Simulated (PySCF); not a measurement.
Compound: C9H12N2.
Atom-mapped SMILES: `[CH3:1][N:2]([CH3:3])[C@H:4]1[CH:5]=[CH:6][C@H:7]([C:8]#[N:9])[CH:10]=[CH:11]1` (hydrogens: H12, H13, H14 on C1; H15, H16, H17 on C3; H18 on C4; H19 on C5; H20 on C6; H21 on C7; H22 on C10; H23 on C11)

The calculation used PBE0-D3(BJ)/def2-SVP geometry optimisation, gas phase (PySCF).

Question: What internal coordinates does the optimisation give?

Answer: 
```json
{"bond": "C1–N2, N2–C3", "length (pm)": "144.0"}
{"bond": "N2–C4", "length (pm)": "145.9"}
{"bond": "C4–C5, C4–C11", "length (pm)": "150.3"}
{"bond": "C5=C6, C10=C11", "length (pm)": "133.3"}
{"bond": "C6–C7, C7–C10", "length (pm)": "150.8"}
{"bond": "C7–C8", "length (pm)": "146.9"}
{"bond": "C8≡N9", "length (pm)": "115.7"}
{"bond": "C1–H12, C3–H16", "length (pm)": "111.3"}
{"bond": "C1–H13 and 3 like bonds", "length (pm)": "110.1"}
{"bond": "C4–H18", "length (pm)": "110.8"}
{"bond": "C5–H19, C11–H23", "length (pm)": "109.4"}
{"bond": "C6–H20, C10–H22", "length (pm)": "109.4"}
{"bond": "C7–H21", "length (pm)": "110.9"}
```

Bonds in one row agree within 1 pm and their mean is given. A selection of angles:
```json
{"angle": "C1–N2–C3", "degrees": "113.2"}
{"angle": "C1–N2–C4", "degrees": "114.6"}
{"angle": "C3–N2–C4", "degrees": "114.4"}
{"angle": "N2–C4–C5", "degrees": "110.1"}
{"angle": "N2–C4–C11", "degrees": "114.2"}
{"angle": "C5–C4–C11", "degrees": "112.0"}
{"angle": "C4–C5–C6", "degrees": "124.6"}
{"angle": "C5–C6–C7", "degrees": "122.9"}
{"angle": "C6–C7–C8", "degrees": "110.6"}
{"angle": "C6–C7–C10", "degrees": "113.1"}
{"angle": "C7–C8–N9", "degrees": "179.8"}
{"angle": "C4–C11–C10", "degrees": "124.4"}
```

Torsions: C1–N2–C4–C5 158° (antiperiplanar); N2–C4–C5–C6 130° (anticlinal); C4–C5–C6–C7 -1° (synperiplanar); C5–C6–C7–C8 123° (anticlinal); C6–C7–C10–C11 2° (synperiplanar); C7–C10–C11–C4 -1° (synperiplanar); N2–C4–C11–C10 -127° (anticlinal).

Of the pairs four or more bonds apart, C5···H17 is among the closest relative to their van der Waals radii: 2.59 Å, 89 % of the sum of Bondi's values. N2 (tertiary amine nitrogen) is pyramidal (angles 114.6°, 114.4° and 113.2°, sum 342.2°, 0.36 Å off the plane of its three neighbours). The 4 C–N bonds span 1.157 Å (C8≡N9, drawn triple) to 1.459 Å (N2–C4, drawn single), a spread of 0.302 Å. The C–C distances run from 1.333 Å (C5=C6, drawn double) to 1.508 Å (C6–C7, drawn single), a spread of 0.175 Å. The 6-membered ring C4–C5–C6–C7–C10–C11 has internal angles of 112.0° to 124.6°; it is almost planar, 0.01 Å rms from its mean plane, widest ring torsion 2°.

Point group: C1 (no symmetry element, even within 0.4 Å). No frequency check. The numbers are those of one conformer.

Cost: the PBE0-D3(BJ)/def2-SVP geometry optimisation behind this (23 atoms in its input) took 10 min (wall time) on one thread (processor not recorded).
